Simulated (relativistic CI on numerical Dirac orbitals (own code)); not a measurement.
## Line list: Electric-dipole lines, Cn88+

Calculated at this level of theory: Dirac-Coulomb-Breit CI, KLI orbitals optimised for each configuration, model QED (radiative potential, 1s self-energy scaled to tabulated hydrogen-like ionisation energies up to Z = 110 and extrapolated), unscaled Slater integrals (own radial code, finite nucleus).

Configuration list (outside the closed core [Ne]): 3s²3p⁶3d⁶, 3s²3p⁵3d⁷, 3s²3p⁴3d⁸, 3s3p⁶3d⁷, 3p⁶3d⁸, 3s²3p⁶3d⁵4s, 3s3p⁵3d⁸, 3s²3p⁶3d⁵4p, 3s²3p⁶3d⁵4d, 3s²3p⁴3d⁷4s, 3s²3p⁵3d⁶4s, 3s²3p⁶3d⁵4f, 3s²3p⁶3d⁴4s², 3s²3p⁴3d⁷4p, 3s²3p⁵3d⁶4p, 3s²3p⁴3d⁷4d, 3s²3p⁶3d⁴4s4p, 3s3p⁵3d⁷4s, 3s²3p⁶3d⁵5s, 3s²3p⁵3d⁵4s², 3s²3p⁶3d⁵5p, 3s3p⁶3d⁶4s, 3s²3p⁶3d⁵5f, 3s3p⁶3d⁶4p, 3p⁶3d⁷4s, 3s3p⁶3d⁵4s², 3s²3p⁶3d⁵6s, 3s²3p⁶3d⁵6p, 3p⁶3d⁶4s². Levels of other configurations are missing.

```tsv
λ vac (nm)	Lower	Upper	A (s⁻¹)	gf	Branching (%)
0.22997	3s²3p⁶3d⁶ ³F4 [1]	3s²3p⁵3d⁶4s ³D°3 [330]	1.54e+14	8.55e-01	85.9
0.23062	3s²3p⁶3d⁶ ³P2 [2]	3s²3p⁵3d⁶4s ³P°2 [331]	1.48e+14	5.91e-01	96.1
0.23141	3s²3p⁶3d⁶ ³F4 [1]	3s²3p⁵3d⁶4s ³F°4 [322]	1.17e+14	8.43e-01	97.9
0.23286	3s²3p⁶3d⁶ ³F4 [1]	3s²3p⁵3d⁶4s ³F°4 [306]	1.51e+14	1.11e+00	99.6
0.23322	3s²3p⁶3d⁶ ³P2 [2]	3s²3p⁵3d⁶4s ³D°3 [310]	1.97e+14	1.12e+00	94.7
0.23325	3s²3p⁶3d⁶ ³F4 [1]	3s²3p⁵3d⁶4s ⁵F°5 [302]	1.02e+14	9.18e-01	99.6
0.23360	3s²3p⁶3d⁶ ³F4 [1]	3s²3p⁵3d⁶4s ³G°5 [300]	1.52e+14	1.37e+00	99.5
0.25015	3s²3p⁶3d⁶ ³F4 [1]	3s²3p⁶3d⁵4p ³F°4 [242]	7.07e+13	5.97e-01	99.8
0.25054	3s²3p⁶3d⁶ ³H6 [6]	3s²3p⁶3d⁵4p ³H°6 [347]	9.89e+13	1.21e+00	67.6
0.25083	3s²3p⁶3d⁶ ³F4 [1]	3s²3p⁶3d⁵4p ³G°5 [237]	5.44e+13	5.64e-01	99.8
0.35863	3s²3p⁶3d⁶ ¹I6 [21]	3s²3p⁵3d⁷ ³G°5 [177]	1.63e+14	3.47e+00	56.5
0.35865	3s²3p⁶3d⁶ ³H5 [19]	3s²3p⁵3d⁷ ³F°4 [176]	1.12e+14	1.95e+00	40.9
0.36064	3s²3p⁵3d⁷ ³I°7 [51]	3s²3p⁴3d⁸ ³H6 [252]	2.35e+14	5.95e+00	70.3
0.36111	3s²3p⁶3d⁶ ³H6 [6]	3s²3p⁵3d⁷ ³G°5 [152]	1.59e+14	3.42e+00	62.1
0.36134	3s²3p⁶3d⁶ ³G5 [7]	3s²3p⁵3d⁷ ³G°5 [152]	7.25e+13	1.56e+00	28.3
0.36181	3s²3p⁶3d⁶ ⁵D4 [4]	3s²3p⁵3d⁷ ³F°4 [151]	7.98e+13	1.41e+00	33.4
0.36185	3s²3p⁶3d⁶ ¹G4 [12]	3s²3p⁵3d⁷ ³F°3 [156]	1.52e+14	2.09e+00	60.4
0.36197	3s²3p⁶3d⁶ ⁵D3 [5]	3s²3p⁵3d⁷ ³F°4 [151]	6.69e+13	1.18e+00	28.1
0.36296	3s²3p⁶3d⁶ ³G5 [7]	3s²3p⁵3d⁷ ³F°4 [151]	6.39e+13	1.13e+00	26.8
0.36429	3s²3p⁶3d⁶ ¹I6 [21]	3s²3p⁵3d⁷ ³I°6 [171]	9.18e+13	2.38e+00	79.4
0.37764	3s²3p⁵3d⁷ ⁵G°6 [28]	3s3p⁶3d⁷ ⁵F5 [159]	1.75e+14	4.10e+00	60.8
1.0786	3s²3p⁶3d⁶ ³F4 [1]	3s²3p⁵3d⁷ ³D°3 [39]	1.33e+13	1.62e+00	91.1
1.0797	3s²3p⁶3d⁶ ⁵D4 [4]	3s²3p⁵3d⁷ ³G°3 [65]	7.84e+12	9.59e-01	67.5
1.0808	3s²3p⁶3d⁶ ³H6 [6]	3s²3p⁵3d⁷ ³G°5 [69]	1.19e+13	2.30e+00	81.7
1.0814	3s²3p⁶3d⁶ ³G5 [7]	3s²3p⁵3d⁷ ³F°4 [70]	1.16e+13	1.83e+00	82.5
1.0972	3s²3p⁶3d⁶ ¹I6 [21]	3s²3p⁵3d⁷ ¹H°5 [95]	1.10e+13	2.19e+00	85.9
1.1005	3s²3p⁶3d⁶ ³F4 [1]	3s²3p⁵3d⁷ ³F°4 [37]	1.08e+13	1.77e+00	98.8
1.1188	3s²3p⁶3d⁶ ⁵D3 [5]	3s²3p⁵3d⁷ ³D°3 [57]	6.52e+12	8.56e-01	90.4
1.1229	3s²3p⁶3d⁶ ³H6 [6]	3s²3p⁵3d⁷ ³H°6 [60]	6.61e+12	1.62e+00	96.3
1.1242	3s²3p⁶3d⁶ ⁵D4 [4]	3s²3p⁵3d⁷ ³F°4 [55]	4.28e+12	7.30e-01	78.9
```

Terms are leading LS components. Brackets give the number of a level in order of energy, since labels repeat. The list gives strong lines, with weight on those to low levels, without lines whose two gauges differ by over a factor of 2.5, among the lowest 400 of 9830 levels, so that lines to higher ones, which can be the strongest, are missing. Levels whose partners in the same complex of configurations lie outside the list can be far off, and so can their lines. Rates are taken at the computed energies, electric ones in the length gauge.

At this charge energies of transitions that change n are usually good to better than 1 %, and those within a shell (Δn = 0) to a few per cent.

LS names give the leading component of a level, which can be under half, so a name can repeat, a term be missing and a line seem to break the LS rules.

Time and hardware: the calculation behind this took 14 s (wall time) on one thread (processor not recorded).
